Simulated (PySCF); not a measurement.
Here is a job for PySCF.
```python
from pyscf import gto, scf, dft
from pyscf.hessian import thermo

mol = gto.Mole()
mol.atom = '''
    N     1.12168094    0.22652892    0.05302046
    C    -0.00221306   -0.43160600   -0.01451465
    O    -1.21421595    0.06176290   -0.04713471
    H     1.18525067    1.24785284    0.08973056
    H     2.01197597   -0.27833395    0.07222106
    H     0.01875812   -1.51405685   -0.04984219
    H    -1.34074538    1.05436831   -0.01908707
'''
mol.basis = '3-21g'
mol.charge = 1
mol.verbose = 3
mol.nucprop = {4: {'mass': 2.0141018}}
mol.build()

mf = dft.RKS(mol)
mf.xc = 'b3lyp'
mf.kernel()
hess = mf.Hessian().kernel()
freq = thermo.harmonic_analysis(mf.mol, hess)
print('frequencies / cm-1', freq['freq_wavenumber'].round(1))
th = thermo.thermo(mf, freq['freq_au'], 298.15, 101325)
print('ZPE / Eh', th['ZPE'][0])
```

Problem. Estimate the zero-point energy that B3LYP/3-21G, frequencies (PySCF) returns for this input.

Solution. 34.9 kcal/mol

Problem. What is the computed HOMO-LUMO gap (B3LYP/3-21G, frequencies)?

Solution. 8.26 eV

Problem. Estimate the nuclear repulsion energy that B3LYP/3-21G, frequencies returns for this input.

Solution. 77.6501 Eh

Problem. Estimate the HOMO energy that B3LYP/3-21G, frequencies returns for this input.

Solution. -15.47 eV

Problem. Estimate the number of basis functions that B3LYP/3-21G, frequencies returns for this input.

Solution. 35

Problem. Give the Mulliken (on the basis functions themselves) charges in atom order at the level B3LYP/3-21G, frequencies.

Solution. N1 -0.68, C2 0.52, O3 -0.46, H4 0.40, H5 0.42, H6 0.36, H7 0.44

Problem. Roughly what does it cost on one core?

Solution. around 22 core-seconds (rough).
